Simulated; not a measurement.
Results of a calculation; reference values are marked as such.
Bk19+, configuration [Xe] 4f14 5d10.

Level of theory: non-relativistic Kohn-Sham, TPSS, spin-polarised, spherical densities, point nucleus; meta-GGA in the generalised Kohn-Sham scheme; relativity is left out, which matters for an element this heavy (a radial shooting solver on a logarithmic mesh with Libxc functionals).

Energy parts (eV):
total: -789001.36
kinetic: 788870.48
electron-nucleus: -1840570.49
Hartree: 275186.69
exchange-correlation: -12488.04

Orbitals (lengths in bohr, moments of r in powers of bohr; r(90%) holds 90 % of the orbital's charge):
| orbital | occ. | eigenvalue (eV) | <r> | <1/r> | <r^2> | r(90%) |
|---|---|---|---|---|---|---|
| 1s | 2 | -112584.4 | 0.01558 | 96.46 | 0.0003242 | 0.0277 |
| 2s | 2 | -20061.25 | 0.06508 | 22.92 | 0.004959 | 0.0996 |
| 2p | 6 | -19451.94 | 0.05485 | 22.97 | 0.003637 | 0.0884 |
| 3s | 2 | -5438.122 | 0.1613 | 9.075 | 0.02961 | 0.235 |
| 3p | 6 | -5137.809 | 0.1528 | 9.040 | 0.02695 | 0.227 |
| 3d | 10 | -4578.726 | 0.1321 | 8.995 | 0.02029 | 0.203 |
| 4s | 2 | -1696.382 | 0.3401 | 4.165 | 0.1300 | 0.483 |
| 4p | 6 | -1554.839 | 0.3386 | 4.091 | 0.1297 | 0.486 |
| 4d | 10 | -1291.080 | 0.3325 | 3.949 | 0.1268 | 0.489 |
| 4f | 14 | -924.9496 | 0.3146 | 3.738 | 0.1147 | 0.481 |
| 5s | 2 | -655.9134 | 0.6735 | 2.023 | 0.5044 | 0.940 |
| 5p | 6 | -597.2045 | 0.6925 | 1.950 | 0.5349 | 0.972 |
| 5d | 10 | -491.9178 | 0.7358 | 1.798 | 0.6080 | 1.05 |

The highest occupied level is 5d at -491.92 eV. The electron density at the nucleus is 6.6e+05 e/bohr^3. Summed over all electrons, <r^2> = 14.67 bohr^2, which gives a Langevin (diamagnetic) susceptibility term of -11.6 x 10^-6 cm^3/mol. For comparison, the ionisation energy in NIST's Atomic Spectra Database is 497 eV (theoretical). In exact Kohn-Sham theory the highest level is minus the ionisation energy, but local and semilocal functionals leave it too shallow, through self-interaction and a potential that decays too fast; potentials with the right tail come closer.

Run time: the calculation behind this took 0.31 s of wall time on one thread (processor not recorded).
